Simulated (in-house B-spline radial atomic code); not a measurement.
# PBEsol excitations of the oganesson ion Og⁶⁺

Method: PBEsol. Computed with a B-spline radial code for spherical atoms: linear response of the closed shell [Rn] 5f14 6d10 7s2 with the functional's adiabatic kernel; scalar-relativistic (spin-free one-electron X2C), finite nucleus, no spin-orbit coupling, no double excitations, S, P, D and F terms only; shells from n = 5 respond. Only terms of natural parity with L up to 3 were computed.

The configuration is carried over from the isoelectronic series.

Spin-orbit coupling is strong here, so these LS terms don't match observed levels.

Command:
```bash
python run_td.py task.json out
```
Settings (radii: box in bohr, nucleus in fm):
```
Z                        118
electrons                112
configuration            [Rn] 5f14 6d10 7s2
hamiltonian              x2c
method                   pbesol
box_radius               14.35
rms_radius               6.13519
intervals                69
```

Run time, properties included: 3 s on 1 thread of Intel(R) Xeon(R) Platinum 8488C (Sapphire Rapids), on a shared host.

The lowest states, in the order of their Tamm-Dancoff energies; the method's threshold (minus the highest occupied level) is 87.57 eV. Labels give the largest channel, * marks a mixed state, and oscillator strengths are full-response dipole values. Semilocal kernels can invert the small singlet-triplet splittings of Rydberg terms. Energies in eV:

| state | full response | Tamm-Dancoff | oscillator strength |
| --- | --- | --- | --- |
| 7s → 7p 3P | 25.023 | 25.071 | - |
| 7s → 7p 1P | 27.602 | 27.882 | 1.48 |
| 6d → 7p 3P | 36.54 | 36.57 | - |
| 6d → 7p 3F | ? | ? | - |
| 6d → 7p 1F | 37.37 | 37.38 | - |
| 6d → 7p 1P | 38.70 | 38.86 | 1.63 |
| 7s → 6f 3F | 42.25 | 42.28 | - |
| 7s → 6f 1F | ? | ? | - |
| 7s → 8s 3S | 45.99 | 46.00 | - |
| 7s → 7d 3D | 46.43 | 46.44 | - |

Question: Where does 7s → 6f 1F lie?

Answer: At 43.52 eV in full response, 43.55 eV in Tamm-Dancoff.

Question: Where does 6d → 7p 3F lie?

Answer: At 36.64 eV in full response, 36.67 eV in Tamm-Dancoff.

Question: How large is the singlet-triplet splitting of 7s → 7p (P terms) in Tamm-Dancoff?

Answer: 2.81 eV, from the unrounded values.

Question: What polarisabilities and dispersion coefficient does the method give?

Answer: Dipole 4.771 bohr³, quadrupole 8.034 bohr⁵, C6 31.78 hartree·bohr⁶ for two such species.
